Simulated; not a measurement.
CH6GeN2O (`[NH2][GeH]1[NH]C[O]1`), relaxed with RKS PBE0-D4/def2-TZVP from a PBE-D4/def2-SVP geometry. The force threshold is 0.005 eV/Å; the program also tests the step.

The species carries charge 0 and has multiplicity 1.

Start:

```xyz
11

N    -1.609    1.276   -0.714
Ge   -0.125    0.776    0.189
N     0.963   -0.541   -0.581
C     0.679   -1.414    0.576
O    -0.348   -0.697    1.267
H    -1.797    2.262   -0.901
H    -2.005    0.652   -1.420
H     0.421    2.061    0.878
H     1.956   -0.378   -0.788
H     1.573   -1.582    1.230
H     0.293   -2.415    0.263
```

```csv
step,energy (eV),largest force (eV/Å),largest move (Å)
1,-62669.0367,0.645,0.000
2,-62669.0879,0.297,0.030
3,-62669.0941,0.026,0.013
4,-62669.0942,0.012,0.004
5 (rejected),-62669.0942,0.034,0.016
6,-62669.0943,0.007,0.008
7,-62669.0943,0.007,0.002
8,-62669.0943,0.007,0.004
9,-62669.0943,0.002,0.001
```

End:

```xyz
11

N    -1.597    1.257   -0.709
Ge   -0.124    0.761    0.187
N     0.964   -0.528   -0.575
C     0.674   -1.403    0.569
O    -0.345   -0.682    1.252
H    -1.778    2.230   -0.889
H    -1.998    0.646   -1.401
H     0.433    2.027    0.863
H     1.942   -0.369   -0.770
H     1.545   -1.562    1.219
H     0.284   -2.378    0.252
```

It took 37 s on 4 threads of an Arm Neoverse V1 on a shared host, with 0.6 GiB of host memory at the peak.
